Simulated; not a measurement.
The curium ion Cm+, 95 electrons, occupied as [Rn] 5f7 6d2 (not the ground configuration).

Method: scalar-relativistic Kohn-Sham, PBE, spin-unpolarised, spherical densities, finite nucleus; Fermi nuclear charge, rms radius 5.8153 fm; computed with a radial shooting solver on a logarithmic mesh with Libxc functionals.

Energy parts (eV):
total: -848965.23
kinetic: 1015860.48
electron-nucleus: -2164221.66
Hartree: 313261.82
exchange-correlation: -13865.86

Orbitals (lengths in bohr, moments of r in powers of bohr; r(90%) holds 90 % of the orbital's charge):
orbital  occ.  eigenvalue (eV)   <1/r>  r(90%)      <r^2>
1s          2        -128707.8   132.6  0.0238  0.0002317
2s          2        -24475.04   31.29  0.0841   0.003441
2p          6        -20031.25   25.51  0.0830   0.003149
3s          2        -6271.443   11.49   0.204    0.02205
3p          6        -5049.807   9.880   0.215    0.02404
3d         10        -4055.567   9.118   0.203    0.02010
4s          2        -1644.296   5.029   0.427     0.1008
4p          6        -1245.735   4.376   0.467     0.1189
4d         10        -867.5914   3.952   0.495     0.1291
4f         14        -475.6456   3.613   0.505     0.1250
5s          2        -378.6882   2.302   0.864     0.4204
5p          6        -252.7638   1.974   0.983     0.5375
5d         10        -126.2793   1.652    1.17     0.7339
6s          2         -61.0449  0.9831    1.91      2.026
6p          6         -31.2227  0.7671    2.44      3.199
5f          7         -12.0120   1.090    1.98      1.873
6d          2          -7.0702  0.4401    4.57      10.07

The highest occupied level is 6d at -7.070 eV. The density falls to 0.001 e/bohr^3 at r = 4.42 bohr. The electron density at the nucleus is 9.65e+06 e/bohr^3 (large components only).

Run on one thread of a shared host, so times are rough (Arm Neoverse N1): 0.24 s of CPU time, 0.24 s wall, 15 iterations on 2360 mesh points.
